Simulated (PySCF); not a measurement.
C₇H₉ (doublet state).
Numbering: `[CH2:1]=[C:2][C:3](=[CH2:4])[CH:5]1[CH2:6][CH2:7]1` (hydrogens: H8, H9 on C1; H10, H11 on C4; H12 on C5; H13, H14 on C6; H15, H16 on C7)

Structure used (GFN2-xTB), in Å, numbered top down from 1:
```xyz
16
C7H9 angstrom
C      2.5511   -0.9515   -1.3598
C      1.6056   -0.3629   -0.7136
C      0.5996    0.2396   -0.0386
C      0.7882    1.4343    0.6237
C     -0.7190   -0.4589   -0.0535
C     -2.0014    0.3250   -0.0943
C     -1.6235   -0.4167    1.1467
H      2.7480   -0.7610   -2.4083
H      3.2151   -1.6712   -0.8955
H      1.7479    1.9164    0.6169
H     -0.0064    1.9167    1.1597
H     -0.6995   -1.3864   -0.6138
H     -2.8111   -0.0557   -0.6987
H     -1.9344    1.4021   -0.0893
H     -2.1716   -1.3111    1.4021
H     -1.2964    0.1502    2.0049
```

The hyperfine couplings belong to this conformer and change with its torsions.

Method used: PySCF, UKS B3LYP, pcH-1 on C H, non-relativistic, mean-field spin-orbit, GIAO. One conformer (not necessarily the lowest) at the GFN2-xTB geometry, without solvent, vibrations or thermal averaging. The geometry wasn't refined by DFT: couplings that depend on bond lengths, twists or pyramidal angles can differ widely from those at the functional's own minimum. Stability of the SCF solution: not tested. ⟨S²⟩ is 0.777 where a pure state has 0.75.

Principal values of hyperfine tensors in MHz (contact and dipolar terms together), for some of the nuclei:

```json
{"atom": "H9", "isotope": "1H", "A1": "108.90", "A2": "109.72", "A3": "117.48", "alike by the symmetry of this geometry": "H8"}
{"atom": "C4", "isotope": "13C", "A1": "5.31", "A2": "7.05", "A3": "168.09", "alike by the symmetry of this geometry": "none"}
{"atom": "C2", "isotope": "13C", "A1": "-1.61", "A2": "11.12", "A3": "144.96", "alike by the symmetry of this geometry": "none"}
{"atom": "C3", "isotope": "13C", "A1": "-76.72", "A2": "-38.98", "A3": "-33.85", "alike by the symmetry of this geometry": "none"}
{"atom": "H11", "isotope": "1H", "A1": "-70.62", "A2": "-43.66", "A3": "-16.58", "alike by the symmetry of this geometry": "none"}
{"atom": "C1", "isotope": "13C", "A1": "-49.68", "A2": "-38.00", "A3": "-32.86", "alike by the symmetry of this geometry": "none"}
{"atom": "C5", "isotope": "13C", "A1": "7.61", "A2": "8.14", "A3": "9.50", "alike by the symmetry of this geometry": "none"}
{"atom": "C6", "isotope": "13C", "A1": "-7.85", "A2": "-5.80", "A3": "-4.91", "alike by the symmetry of this geometry": "C7"}
```

Q: Give the isotropic coupling of each nucleus in MHz and in mT (g = 2.0024), and the anisotropic part.

A: a_iso is a third of the trace, T = A − a_iso, and a(mT) = a(MHz)/(g × 13.996).

```tsv
atom	a_iso (MHz)	a_iso (mT)	T1	T2	T3
H9	112.03	3.997	-3.14	-2.32	5.45
C4	60.15	2.146	-54.84	-53.10	107.94
C2	51.49	1.837	-53.10	-40.37	93.47
C3	-49.85	-1.779	-26.87	10.87	16.00
H11	-43.62	-1.556	-27.00	-0.04	27.04
C1	-40.18	-1.434	-9.50	2.18	7.32
C5	8.42	0.300	-0.81	-0.28	1.08
C6	-6.19	-0.221	-1.67	0.39	1.28
```

Q: What spin density at the nucleus of C6 lies behind its contact coupling (g_N = 1.40482)?

A: a_FC = (2μ0/3) gₑ μB g_N μN ρ(0)/(2S·h) = 800.24 MHz × g_N × ρ(0)/(2S), with ρ in bohr⁻³. With a_FC = -6.19 MHz and 2S = 1, ρ(0) = -0.005504 bohr⁻³.

Q: H10 (1H, g_N = 5.58569) isn't in the table. Its spin density at the nucleus is -0.009509 bohr⁻³. What is its contact coupling?

A: By the same relation, a_FC = -42.5 MHz. Its full tensor has the principal values -65.67, -44.25, -17.60 MHz.

Q: Which nucleus of the table has the largest anisotropic coupling, and what is its form?

A: C4: -54.8, -53.1, 107.9 MHz, axial, in the ratio −1:−1:+2, the form that spin in one p orbital centred on that nucleus gives.

Q: What first-order splitting does H9 cause when the field lies along A1, A2 or A3 of its tensor (g taken as isotropic, no quadrupole term)?

A: 2 lines (I = 1/2), spaced by |A_i|/(g × 13.996): 3.89, 3.91, 4.19 mT along the axes of A1, A2 and A3.

The SMILES draws the unpaired electron on C2; the largest computed Mulliken spin population is on C4 (0.72 against 0.59).

Time and hardware: the PySCF run behind this (16 atoms in its input) took 65 s (wall time) on one thread of Arm Neoverse V1, with a peak memory of 0.97 GiB. The host was shared with other jobs, which can slow a run.
